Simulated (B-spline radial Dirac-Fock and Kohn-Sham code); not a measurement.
## Magnetic form factor of the 5d shell of Ac¹⁸⁺

System: the Ac¹⁸⁺ ion, [Xe] 4f14 5d3.

These are calculated numbers from a B-spline atomic structure program; the model is relativistic Hartree-Fock (Dirac-Fock) wave functions, averaged over the configuration. ⟨j_K⟩ is the integral of the 5d radial density with the spherical Bessel function j_K(4πsr), s = sin θ/λ.

| s (Å⁻¹) | ⟨j0⟩ | ⟨j2⟩ | ⟨j4⟩ |
| --- | --- | --- | --- |
| 0 | 1.0000 | 0.0000 | 0.0000 |
| 0.04 | 0.9905 | 0.0038 | 0.0000 |
| 0.05 | 0.9852 | 0.0059 | 0.0000 |
| 0.06 | 0.9787 | 0.0085 | 0.0000 |
| 0.08 | 0.9624 | 0.0149 | 0.0001 |
| 0.1 | 0.9418 | 0.0230 | 0.0002 |
| 0.13 | 0.9034 | 0.0379 | 0.0005 |
| 0.16 | 0.8568 | 0.0557 | 0.0012 |
| 0.2 | 0.7840 | 0.0827 | 0.0027 |
| 0.25 | 0.6805 | 0.1191 | 0.0062 |
| 0.31 | 0.5468 | 0.1624 | 0.0133 |
| 0.39 | 0.3703 | 0.2102 | 0.0282 |
| 0.48 | 0.1987 | 0.2403 | 0.0518 |
| 0.6 | 0.0425 | 0.2347 | 0.0881 |
| 0.76 | -0.0356 | 0.1667 | 0.1257 |
| 0.95 | -0.0136 | 0.0663 | 0.1309 |
| 1.19 | 0.0391 | -0.0038 | 0.0862 |
| 1.48 | 0.0459 | -0.0047 | 0.0240 |

Radial moments of the shell: ⟨r²⟩ = 0.8092, ⟨r⁴⟩ = 0.9206, ⟨r⁶⟩ = 1.364 in powers of bohr.
